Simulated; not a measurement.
Harmonic frequencies (cm⁻¹) at PBE0-D4/def2-TZVP from the program: 25, 35, 43, 56, 190, 192, 198, 209, 218, 472, 547, 641, 642, 644, 645, 763, 801, 1480, 1490, 2333, 2383.

Each molecule was computed in one conformer, which needn't be the lowest.

Task: Which molecule is it?
A. `[CH3][Ti]([Cl])([Cl])[Cl]`
B. `[SH][Ti]([SH])([Cl])[Cl]`
C. `[NH2][Ti]([OH])([OH])[Cl]`
D. `O=C=[N][Ti]([F])([F])[N]=C=O`

Result: D.

Wall-clock times of runs on species here: PBE0-D4/def2-TZVP vibrational analysis (4 runs), 73 s to 2.8 min each. They ran on 2 to 4 threads of various AMD EPYC and Arm Neoverse processors, plus one NVIDIA H100 GPU for 2 of the runs. Shared hosts and GPUs; development build.
